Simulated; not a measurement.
C3H7ClSi, SMILES `[SiH3]/C=C\CCl`. Total charge 0; spin multiplicity 1.

Cartesian coordinates in Å:
```
Si 0.2153 1.2489 -1.3318
C 0.3875 -0.5391 -0.8377
C 0.1401 -1.1157 0.3385
C -0.3108 -0.4201 1.5691
Cl -1.9080 -1.0476 2.0898
H -0.6082 1.3290 -2.5665
H -0.4208 2.0755 -0.2743
H 1.5560 1.8177 -1.6355
H 0.7308 -1.2022 -1.6315
H 0.2705 -2.1907 0.4498
H -0.4207 0.6525 1.4286
H 0.3682 -0.6081 2.4016
```

Task: List the harmonic frequencies (cm⁻¹, unscaled) at PBE0-D4/def2-TZVP. (Estimate.)

Result: Computed: 48, 64, 208, 215, 373, 451, 603, 629, 717, 757, 806, 930, 931, 942, 952, 1030, 1046, 1170, 1260, 1278, 1393, 1475, 1694, 2220, 2227, 2234, 3097, 3128, 3152, 3173.

Task: Is this a minimum?

Result: Yes, all 30 modes are real.

Task: Give the ideal-gas thermochemistry at 298.15 K and 1 bar (rigid rotor, harmonic oscillator; point group C1, symmetry number 1).

Result: Zero-point energy 228.5 kJ/mol; H(298) − E = 249.5 kJ/mol; entropy 356.9 J/(mol·K), of which translation 167.1, rotation 116.5, vibration 73.3; G(298) − E = 143.1 kJ/mol. Modes under 100 cm⁻¹ are hindered rotations or soft bends, so the harmonic entropy is rough.

Wall-clock times of runs on this molecule (12 atoms): PBE0-D4/def2-TZVP relaxation, 91 s; PBE0-D4/def2-TZVP vibrational analysis, 3.3 min. They ran on 4 threads of Arm Neoverse V2. The hosts were shared with other jobs. The program was a development build.
